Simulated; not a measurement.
Cartesian coordinates in Å:
```
Si -0.2066 -0.8388 -1.8696
Si 0.4289 0.3255 0.0374
Cl 2.0937 1.4801 -0.3391
C -0.5792 0.8291 1.4801
N 0.2465 -0.4172 1.5610
H -1.4719 -1.5613 -1.5852
H -0.4087 0.1226 -2.9835
H 0.8604 -1.8049 -2.2377
H -0.2156 1.6978 2.0291
H -1.6497 0.6713 1.5858
H 0.9022 -0.5043 2.3217
```

The species carries charge 0 and has multiplicity 1.

Q: List the PBE/def2-TZVPP orbital energies in eV. (Estimate.)

A: The calculation gave: Occupied: -2739.00, -1780.51, -1779.84, -380.34, -269.58, -249.58, -190.26, -190.11, -190.10, -138.16, -137.62, -94.95, -94.88, -94.86, -94.36, -94.34, -94.34, -22.31, -20.49, -15.81, -13.99, -12.91, -11.49, -10.57, -9.18, -8.91, -8.77, -8.44, -8.31, -7.35, -7.03, -5.65. Lowest empty: -1.40, -0.93, -0.57, 0.26, 0.63, 0.84, 1.07, 1.53.
